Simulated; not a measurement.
Mean bond length (Å) of eight silicon and germanium compounds: PBE-D3(BJ) beside r2SCAN-D4, computed with an electronic-structure code for isolated molecules in the bases named; differences from unrounded values. The eight are the first of their class met in an unordered collection, after screening for sound electronic states; none was chosen by its value. Each level has its own optimised geometry.

```
molecule                                                      basis  r2SCAN-D4  PBE-D3(BJ)  difference
---------------------------------------------------------  --------  ---------  ----------  ----------
C3H5ClOSi, SMILES Cl[Si@@H]1C=COC1                         def2-SVP      1.442       1.449       0.008
C2H8FNSi2, SMILES [C@H]1([Si@H]([SiH2]C1)N)F               def2-SVP      1.477  (withheld)  (withheld)
SiH2Br2, SMILES Br[SiH2]Br                                 def2-SVP      1.852  (withheld)  (withheld)
N-methyl-N-silylmethanamine (C2H9NSi), SMILES CN(C)[SiH3]  def2-SVP      1.314  (withheld)  (withheld)
C2H6N2Si2, SMILES C1=NC=N[SiH2][SiH2]1                     def2-SVP      1.515       1.523       0.008
C4H9NSi, SMILES [SiH3]N1CC=CC1                             def2-SVP      1.342       1.349       0.007
C3H9FOSi, SMILES CO[Si@H](CF)C                             def2-SVP      1.326       1.335       0.009
C₂H₅F₂NSi, SMILES C/C=N/[SiH](F)F                          def2-SVP      1.361       1.371       0.010
```

Problem. Some entries are withheld; supply them. (An estimate is asked for; the answer gives what the named calculation found.)

Solution. 
- SiH2Br2, SMILES Br[SiH2]Br, PBE-D3(BJ): 1.864
- SiH2Br2, SMILES Br[SiH2]Br, difference: 0.012
- C2H8FNSi2, SMILES [C@H]1([Si@H]([SiH2]C1)N)F, PBE-D3(BJ): 1.486
- C2H8FNSi2, SMILES [C@H]1([Si@H]([SiH2]C1)N)F, difference: 0.008
- N-methyl-N-silylmethanamine (C2H9NSi), SMILES CN(C)[SiH3], PBE-D3(BJ): 1.322
- N-methyl-N-silylmethanamine (C2H9NSi), SMILES CN(C)[SiH3], difference: 0.008

PBE-D3(BJ) lies below r2SCAN-D4 in 0 and above it in 8 of the eight; the mean signed difference is 0.009 and the largest 0.012 Å.
